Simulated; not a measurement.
Harmonic frequencies (cm⁻¹) at PBE0-D4/def2-TZVP from the program: 102, 108, 109, 150, 150, 196, 487, 569, 569, 594, 637, 638, 794, 838, 838, 916, 916, 935, 945, 945, 948, 948, 955, 970, 1040, 1040, 2211, 2211, 2212, 2221, 2221, 2224, 2225, 2225, 2230, 3063.

Q: Which molecule is it?
A. `CN1[SiH2][SiH2]1`
B. `[SiH3]C([SiH3])[SiH3]`
C. `OC[SiH](F)CF`
D. `C[SiH]([SiH3])[SiH3]`

A: B.

Wall-clock times of runs on species here: PBE0-D4/def2-TZVP vibrational analysis (4 runs), 3.5 to 4.3 min each. They ran on 2 to 4 threads of Arm Neoverse V1 (where recorded). Some shared hosts; development build.
